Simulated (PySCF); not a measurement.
Numbering as in the mapped SMILES `[F:1]/[CH:2]=[CH:3]/[CH2:4][CH:5]([F:6])[F:7]`. Hydrogens are named by the atom that carries them.

How the numbers were obtained: coordinates at the GFN2-xTB level, PBE0/pcSseg-1 with gauge-including orbitals, in PySCF 2.14.0 with density-fitted response routines (no relativistic terms, rapidly exchanging positions averaged, isolated molecule, one computed conformer).

Task: List the cross peaks expected in HSQC, COSY and HMBC spectra.

Result: 

HSQC (one-bond C–H):
```
          δH          δC
6.88 (H(C2))  162.2 (C2)
6.26 (H(C5))  120.3 (C5)
5.90 (H(C3))  108.9 (C3)
2.39 (H(C4))   36.6 (C4)
```

COSY cross peaks (H two or three bonds apart, from the bond graph; peaks can be absent where the dihedral angle is near 90°):
```
          δH            δH
6.88 (H(C2))  5.90 (H(C3))
6.26 (H(C5))  2.39 (H(C4))
5.90 (H(C3))  2.39 (H(C4))
```

HMBC (two and three bonds, from the bond graph):
```
          δH                                  δC
6.88 (H(C2))               108.9 (C3), 36.6 (C4)
6.26 (H(C5))               108.9 (C3), 36.6 (C4)
5.90 (H(C3))   162.2 (C2), 120.3 (C5), 36.6 (C4)
2.39 (H(C4))  162.2 (C2), 120.3 (C5), 108.9 (C3)
```

δ = σ(ref) − σ, references computed at the same level: $^{1}$H (σref 31.72), $^{13}$C (σref 186.93) vs TMS.

Short H···H contacts in this conformer between protons four or more bonds apart (candidates for NOE cross peaks, intensity ∝ r⁻⁶): H(C2)···H(C4) 2.48 Å.

Shifts are as computed. Against solution values, carbons near 30 ppm lie about +3 ppm off and those near 130 ppm about +5 ppm. Of 1313 compounds with measured shifts, 239 miss one by over three times the rms of a fit or turn the order of signals round; such compounds aren't used in these exercises.

Timing: the PBE0/pcSseg-1 NMR shielding run behind this (12 atoms in its input) took 22 s of wall time on one thread of Arm Neoverse N1, with a peak memory of 0.69 GiB. The host was shared, so the time is rough.
